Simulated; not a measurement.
The numbers below are computed, except where a source is named.
Ra2+, configuration [Hg] 6p5 7f1 (not the ground configuration).

Code: a radial shooting solver on a logarithmic mesh with Libxc functionals. Model: scalar-relativistic Kohn-Sham, PBE, spin-polarised, spherical densities, finite nucleus; open shells are filled with parallel spins first (spin-orbit coupling, left out, can overturn this in heavy ions); Fermi nuclear charge, rms radius 5.7211 fm.

Energy parts (hartree):
| part | energy |
|---|---|
| total | -24961.3254 |
| kinetic | 28826.0891 |
| electron-nucleus | -62685.9517 |
| Hartree | 9334.0184 |
| exchange-correlation | -435.4812 |

Orbitals (lengths in bohr, moments of r in powers of bohr; r(90%) holds 90 % of the orbital's charge):
orbital  occ.  eigenvalue (hartree)  r(90%)       <r^4>      <r^2>      <r>
1s up       1             -3827.138  0.0269   2.475e-07  0.0002963  0.01457
1s down     1             -3827.137  0.0269   2.475e-07  0.0002963  0.01457
2s up       1             -704.0737  0.0954  0.00003462   0.004453  0.06121
2s down     1             -704.0732  0.0954  0.00003462   0.004453  0.06121
2p up       3             -593.7019  0.0922  0.00003024   0.003896  0.05640
2p down     3             -593.7010  0.0922  0.00003024   0.003896  0.05640
3s up       1             -175.2517   0.232    0.001227    0.02853   0.1579
3s down     1             -175.2509   0.232    0.001227    0.02853   0.1579
3p up       3             -144.2260   0.241    0.001420    0.03012   0.1611
3p down     3             -144.2251   0.241    0.001420    0.03012   0.1611
3d up       5             -115.3694   0.226    0.001092    0.02502   0.1463
3d down     5             -115.3685   0.226    0.001092    0.02502   0.1463
4s up       1             -43.58806   0.492     0.02552     0.1334   0.3439
4s down     1             -43.58676   0.492     0.02551     0.1334   0.3439
4p up       3             -33.43068   0.533     0.03484     0.1543   0.3687
4p down     3             -33.42933   0.533     0.03484     0.1543   0.3687
4d up       5             -22.55593   0.569     0.04479     0.1700   0.3842
4d down     5             -22.55443   0.569     0.04479     0.1700   0.3842
4f up       7             -10.80271   0.605     0.05755     0.1771   0.3876
4f down     7             -10.80105   0.605     0.05754     0.1771   0.3876
5s up       1              -9.68265    1.03      0.5050     0.5984   0.7317
5s down     1              -9.67895    1.03      0.5048     0.5983   0.7317
5p up       3              -6.64852    1.18      0.8427     0.7646   0.8252
5p down     3              -6.64481    1.18      0.8408     0.7641   0.8250
5d up       5              -3.32272    1.46       1.954      1.125   0.9942
5d down     5              -3.31642    1.45       1.934      1.121   0.9924
6s up       1              -2.03918    2.34       13.10      3.032    1.649
6s down     1              -2.01281    2.34       13.02      3.020    1.645
6p up       3              -1.33369    2.86       28.94      4.463    1.998
6p down     2              -1.30372    2.86       29.17      4.474    1.999
7f up       1              -0.15364    15.1       23780      132.2    10.80

The highest occupied level is 7f up at -4.181 eV. The electron density at the nucleus is 4.848e+06 e/bohr^3 (large components only). The density falls to 0.001 e/bohr^3 at r = 3.86 bohr. Summed over all electrons, <r^2> = 183.5 bohr^2, which gives a Langevin (diamagnetic) susceptibility term of -145 x 10^-6 cm^3/mol. The spin density at the nucleus is -8.946 e/bohr^3 (1s -0.934, 2s 0.297, 3s 0.279, 4s 0.244, 5s 0.486, 6s -9.318).

The calculation behind this needed 0.44 s of wall time on one thread (processor not recorded).
